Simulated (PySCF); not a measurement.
**A fit for the ¹⁷O shielding**

GIAO PBE0/pcSseg-1 on GFN2-xTB geometries (PySCF, gas phase, non-relativistic):

| SMILES | IAO charge (e) of O | σ(O) (ppm) |
| --- | --- | --- |
| C=C1[C@@H](CF)[C@H]1O[SiH2]F | -0.624 | 270.5 |
| C=C(C)[C@@H]1C(=C)[C@@H]1O[SiH2]F | -0.614 | 293.6 |
| C=CC[C@@H]1C(=C)[C@H]1O[SiH2]F | -0.626 | 256.1 |
| C=C1[C@@H](O[SiH2]F)[C@@H]1C1CC1 | -0.624 | 255.2 |
| C=C1C[C@H]1O[SiH2]F | -0.625 | 256.4 |
| C=C1[C@@H](C[SiH3])[C@H]1O[SiH2]F | -0.626 | 265.4 |
| C#C[C@@H]1C(=C)[C@@H]1O[SiH2]F | -0.610 | 287.9 |
| C=C[C@@H]1C(=C)[C@@H]1O[SiH2]F | -0.614 | 290.2 |
| C=C1[C@@H](O[SiH2]F)[C@H]1C(F)F | -0.621 | 269.3 |

**Question.** Fit σ(O) as a line in the IAO charge of O. How well does it hold?

**Answer.** σ = 1687.6 + 2282.3 x, with x in e; correlation +0.91, rms deviation 5.9 ppm, largest 8.3 ppm at `C=C1[C@@H](O[SiH2]F)[C@@H]1C1CC1`. A charge says how many electrons sit at the atom, not how easily they circulate, so such a line holds only within like compounds.

**Question.** A further member, `C=C1[C@@H](C#CC)[C@H]1O[SiH2]F`, has x = -0.611. What does the line predict, and what does the calculation give?

**Answer.** The line gives 293.1 ppm; the calculation 290.0 ppm, a difference of -3.1 ppm, within the usual scatter of the fit.

Timing: 10 timed runs behind this (PBE0/pcSseg-1 NMR shielding; inputs of 14 to 21 atoms) took 45 s to 1.9 min of wall time each (median 82 s), on one thread of Arm Neoverse N1. The hosts were shared with other jobs, which can slow a run.
